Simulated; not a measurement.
Starting geometry of a relaxation: C2H8Al2, drawn as [CH3][AlH][CH2][AlH2].

```xyz
12

C      0.7747    -0.6966    -0.6765
Al    -0.4437     0.4330     0.4191
C     -2.4134     0.1901     0.2724
Al     2.6620    -0.1973    -0.2889
H      0.5613    -0.5336    -1.7528
H      0.6142    -1.7649    -0.4244
H      0.1539     1.5309     1.4128
H     -2.8255    -0.0925     1.2628
H     -2.6318    -0.6119    -0.4623
H     -2.8784     1.1389    -0.0656
H      3.2525    -0.6102     1.1358
H      3.1741     1.2140    -0.8322
```
Charge 0, spin multiplicity 1.

### Question
Where does a relaxation with PBE0/def2-TZVP, restricted as run take it?

### Answer
After 12 energy evaluations the energy has fallen by 6.68 kcal/mol and the intended bonds are there. The end point (Cs): first-order saddle, 42i cm⁻¹. The lowest imaginary mode moves mainly H7, H9, H5, H6, H10. The symmetry of the start probably held the run here.
Followed downhill from there, the structure relaxes by a further 1.33 kcal/mol and now the bonds are those of the previous point (now against before: another conformation, Al–C–Al–C torsions 90° against 180°). The end point (C1): minimum.

Final geometry:
Distances (Å): C1–Al2 1.944, C1–Al4 1.934, C1–H5 1.097, C1–H6 1.098, Al2–C3 1.954, Al2–H7 1.594, C3–H8 1.095, C3–H9 1.093, C3–H10 1.096, Al4–H11 1.591, Al4–H12 1.590; angles (°): Al2–C1–Al4 118.5, Al2–C1–H5 106.7, Al2–C1–H6 106.9, Al4–C1–H5 107.4, Al4–C1–H6 107.2, H5–C1–H6 110.0, C1–Al2–C3 122.0, C1–Al2–H7 118.5, C3–Al2–H7 119.5, Al2–C3–H8 110.8, Al2–C3–H9 113.5, Al2–C3–H10 110.6, H8–C3–H9 107.9, H8–C3–H10 106.0, H9–C3–H10 107.7, C1–Al4–H11 120.0, C1–Al4–H12 120.6, H11–Al4–H12 119.4.

Bonds are judged by distance (1.2 times the sum of covalent radii, 1.32 for bridging hydrogen, 1.5 where pieces are held stiffly; atoms across a flat four-ring of two O, N, S or halogen bridges, and doubly bridged s-block atoms, are not joined).
